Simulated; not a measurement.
Input:

Input:
```yaml
crystal:
  periodic: [false, false, false]
  atoms:
    - {symbol: C, position_ang: [-0.43645437, 0.17143429, 0.12164125]}
    - {symbol: N, position_ang: [0.67544959, -0.26530887, -0.18824998]}
    - {symbol: H, position_ang: [-1.41011651, -0.44169056, 0.22509177]}
    - {symbol: H, position_ang: [-0.69930434, 1.27024694, 0.36281065]}
basis:
  gaussian:
    orbitals: aug-cc-pVDZ
total_charge: -1
magnetization: {spin_polarized: false}
correlation: {method: ccsd_t, electrons: outside_noble_gas}
output: {forces: true}
```

**Question.** Predict the final energy.

**Answer.** -93.76200 Eh (CCSD(T)/aug-cc-pVDZ). The basis has 64 functions.
